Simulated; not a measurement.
Results of a calculation; reference values are marked as such.
Fr, configuration [Hg] 6p4 7s1 7p2 (not the ground configuration). Code: a radial shooting solver on a logarithmic mesh with Libxc functionals. Model: scalar-relativistic Kohn-Sham, r2SCAN, spin-polarised, spherical densities, finite nucleus; open shells are filled with parallel spins first (spin-orbit coupling, left out, can overturn this in heavy ions); meta-GGA in the generalised Kohn-Sham scheme; Fermi nuclear charge, rms radius 5.6951 fm.

Radial electron density D(r) = 4 pi r^2 rho(r):

r (bohr)  D(r) (e/bohr)  spin D(r)
0.002979          63.19    0.00116
0.004135          85.53    0.00174
0.00574           107.2    0.00273
0.007969          121.4    0.00476
0.01106           122.2    0.00928
0.01536           112.6     0.0187
0.02132           110.9     0.0338
0.02959           134.8     0.0467
0.04108           165.4     0.0363
0.05703           157.2    0.00119
0.07917           132.2     0.0117
0.1099            152.4     0.0827
0.1526            146.1     0.0340
0.2118            95.89     0.0273
0.294             108.9      0.166
0.4081            88.36   -0.00414
0.5665            41.25      0.286
0.7865            30.82      0.241
1.092             17.76     0.0405
1.516             8.070       1.19
2.104             3.954       1.33
2.921             1.290      0.652
4.054            0.8064      0.739
5.628            0.6264      0.625
7.813            0.1975      0.198
10.85           0.01947     0.0195
15.06         0.0004964   0.000496

D(r) has 4 maxima, at r = 0.00950, 0.0456, 0.127, 0.321 bohr, and minima at 0.0189, 0.0811, 0.228 bohr, inside which lie 1.86, 10.91, 30.04 electrons.

Run time: the calculation behind this needed 0.24 s of wall time on one thread (processor not recorded).
